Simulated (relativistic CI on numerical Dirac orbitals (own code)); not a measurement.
**What each ingredient does to the levels of Ts69+**

Base calculation: Dirac-Coulomb-Breit CI, separate exchange-only KLI orbitals for each configuration, QED by a radiative potential, unscaled Slater integrals.

Configuration list (outside the closed core [Ar] 3d10): 4s2.4p6.4d10.4f2, 4s2.4p6.4d9.4f3, 4s2.4p6.4d10.4f.5s, 4s2.4p5.4d10.4f3, 4s2.4p6.4d10.5s2, 4s2.4p6.4d10.4f.5p, 4s2.4p6.4d9.4f2.5s, 4s.4p6.4d10.4f3, 4s2.4p6.4d10.5s.5p, 4s2.4p6.4d10.4f.5d, 4s2.4p6.4d9.4f2.5p, 4s2.4p6.4d10.4f.5f, 4s2.4p6.4d10.4f.5g, 4s2.4p6.4d10.5p.5d, 4s2.4p5.4d10.4f2.5s, 4s2.4p6.4d10.4f.6s, 4s2.4p6.4d10.4f.6p, 4s2.4p6.4d10.4f.6d, 4s2.4p6.4d10.4f.6g, 4s.4p6.4d10.4f.5s2, 4s2.4p6.4d10.4f.7s, 4s2.4p6.4d10.5s.5d, 4s2.4p6.4d9.5s2.5d, 4s2.4p6.4d10.5p2, 4s2.4p6.4d9.5s.5p2, 4s2.4p6.4d10.5d2, 4s2.4p6.4d9.5s.5d2. Double excitations out of closed p, d and f shells are left out; levels of such configurations are missing from the list, as are those of other unlisted configurations, and high levels can miss mixing partners.

Variants: (1) valence Slater integrals scaled by 0.9; (2) Breit term removed; (3) only the first configuration. Shifts of the energy above 4s2.4p6.4d10.4f2 3H_4, in eV, for the lowest level and the first level of each name with at least 55 % of one term (blank where a level changes its place among those of its configuration and J or its character, or is not in the variant):

```
                Level     Base    Δ(1)    Δ(2)    Δ(3)
4s2.4p6.4d10.4f2 3H_4    0.000   0.000   0.000   0.000
4s2.4p6.4d10.4f2 3F_2    7.375  -0.632  -0.517  +0.257
4s2.4p6.4d10.4f2 3P_0   26.509  -2.408  -1.150  +0.449
4s2.4p6.4d10.4f2 3H_5   56.977  +0.096  +1.626   0.000
4s2.4p6.4d10.4f2 3F_3   61.192  -0.259  +1.091  +0.148
4s2.4p6.4d10.4f2 1I_6   69.659  -1.143  +2.258  +0.213
4s2.4p6.4d10.4f2 3P_1   75.601  -1.598  +0.384  +0.513
4s2.4p6.4d10.4f2 3H_6  117.928  -0.271  +3.322  +0.061
4s2.4p6.4d10.4f2 3F_4  119.382  -0.290  +2.813  +0.073
4s2.4p6.4d10.4f2 1S_0  148.369  -3.146  +1.519  +0.322
4s2.4p6.4d9.4f3 5G°_2  422.693  +1.985  +1.041
```

At this charge energies of transitions that change n are usually good to better than 1 %, and those within a shell (Δn = 0) to a few per cent.

Ionisation energy from the two ground configurations alone: base 4896.59 eV; Breit term removed 4899.27 eV.

LS names give the leading component of a level, which can be under half, so a name can repeat, a term be missing and a line seem to break the LS rules.

Time and hardware: 4 timed runs behind this took 0.09 to 4.2 s of wall time each, on one thread of Intel Xeon Platinum 8223CL (Skylake/Cascade Lake). The hosts were shared, so the times are rough.
